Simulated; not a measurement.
One geometry of diborane 1,1-di Me (C2H10B2), several levels of theory.

```yaml
crystal:
  periodic: [false, false, false]
  atoms:
    - {symbol: B, position_ang: [0.019768, -0.014021, 0.059266]}
    - {symbol: C, position_ang: [-0.848722, 0.450486, 1.297169]}
    - {symbol: C, position_ang: [1.369031, -0.815402, 0.258576]}
    - {symbol: H, position_ang: [-0.775432, -0.661209, -0.852702]}
    - {symbol: B, position_ang: [-0.534756, 0.374928, -1.598795]}
    - {symbol: H, position_ang: [-1.564601, 0.984948, -1.744303]}
    - {symbol: H, position_ang: [0.132209, 0.019482, -2.538316]}
    - {symbol: H, position_ang: [0.226839, 1.045660, -0.787503]}
    - {symbol: H, position_ang: [-0.250299, 1.103685, 1.954305]}
    - {symbol: H, position_ang: [-1.130697, -0.421414, 1.910895]}
    - {symbol: H, position_ang: [-1.767793, 0.989442, 1.025996]}
    - {symbol: H, position_ang: [1.174730, -1.750730, 0.809926]}
    - {symbol: H, position_ang: [2.066539, -0.233474, 0.884067]}
    - {symbol: H, position_ang: [1.883194, -1.072381, -0.678600]}
basis:
  gaussian: {orbitals: def2-TZVP, initial_orbitals: start.molden}
correlation: {method: mp2}
scf: {omitted_lower_state_checks: [starts]}
output: {orbitals: {seedname: orbitals}}
```

The file start.molden holds the orbitals of an earlier run on this structure, at another level or in another basis.

```sh
$ dft run in.yaml --threads 4 --pin off --events-out ev --progress --plain --max-ram 3916MiB
```

It prints (some lines left out):

```
Functional definition: HF
1270 factors; integrals over basis functions are off by at most 1.2e-3 eV
mean field evaluation 1: about -3562.9392 eV, gradient 2.0e1 eV
mean field evaluation 2: about -3563.4901 eV, gradient 5.3e-1 eV
mean field evaluation 4: about -3563.4923 eV, gradient 1.6e-3 eV
mean field -3563.49226711 eV, -130.9559253946 hartree, gradient 2.1e-6 eV, S^2 0.000000; 0 other end points of the search recorded, 0 dependent functions left out
4 core orbitals not correlated: weight in the atoms' cores, before any rotation towards them, 1.000 or more for the frozen orbitals, at most 0.000 for the correlated occupied ones
reference -3563.49226711 eV, -130.9559253946 hartree; 12, 12 occupied and 168, 168 virtual orbitals, 1270 factors
second order -15.98180532 eV of doubles, -0.00000000 eV of singles
Total energy: -3579.47407243 eV, -131.5432459071 hartree
Checks for a lower state left out: starts
```

Run time 0.9 s (4 threads of Arm Neoverse V2 on a shared host).

The first input with `gaussian: {orbitals: def2-SVP, initial_orbitals: start.molden}`, `hamiltonian: {xc: pbe0, dispersion: d4}` and without the key `correlation` (abridged; 0.65 s):

```
Functional definition: PBE0
mean field -3582.56664061 eV, -131.6568956916 hartree, gradient 6.6e-5 eV, S^2 0.000000
Total energy: -3582.75332590 eV, -131.6637562494 hartree
Checks for a lower state left out: starts
```

The first input with `hamiltonian: {xc: {name: LC-wPBE}}` and without the key `correlation` (abridged; 1.2 s):

```
Functional definition: LC-wPBE
mean field -3589.00038112 eV, -131.8933312942 hartree, gradient 1.9e-5 eV, S^2 0.000000
Total energy: -3589.00038112 eV, -131.8933312945 hartree
Checks for a lower state left out: starts
```

First input, but with `hamiltonian: {xc: {name: B97M-V}}` and without the key `correlation` (abridged; 4.3 s):

```
Functional definition: B97M-V
mean field -3591.85333031 eV, -131.9981752432 hartree, gradient 2.3e-5 eV, S^2 0.000000
Total energy: -3591.85339893 eV, -131.9981777649 hartree
Checks for a lower state left out: starts
```

The first input with `hamiltonian: {xc: pbe}`, `correlation: {method: rpa}` and without the key `output` (abridged; 2.3 s):

```
Functional definition: PBE
mean field -3585.30420923 eV, -131.7574994827 hartree, gradient 3.0e-6 eV, S^2 0.000000
4 core orbitals not correlated: weight in the atoms' cores, before any rotation towards them, 1.000 or more for the frozen orbitals, at most 0.000 for the correlated occupied ones
Total energy: -3591.01619067 eV, -131.9674109290 hartree
Checks for a lower state left out: starts
```

First input, but with `gaussian: {orbitals: STO-3G}`, `hamiltonian: {xc: hf}` and without the key `correlation` (abridged; 0.1 s):

```
Functional definition: HF
mean field -3519.59620974 eV, -129.3427750399 hartree, gradient 4.3e-5 eV, S^2 0.000000
Total energy: -3519.59620974 eV, -129.3427750399 hartree
Checks for a lower state left out: starts
```

First input, but with `gaussian: {orbitals: def2-TZVPD, initial_orbitals: start.molden}`, `hamiltonian: {xc: pbe0, dispersion: d4}` and without the key `correlation` (abridged; 2 s):

```
Functional definition: PBE0
mean field -3586.36836487 eV, -131.7966064813 hartree, gradient 1.6e-5 eV, S^2 0.000000
Total energy: -3586.55506418 eV, -131.8034675543 hartree
Checks for a lower state left out: starts
```

Geometry: PBE0-D4/def2-SVP.

LC-ωPBE has ω = 0.4 bohr⁻¹. Correlated methods freeze 4 core orbitals.
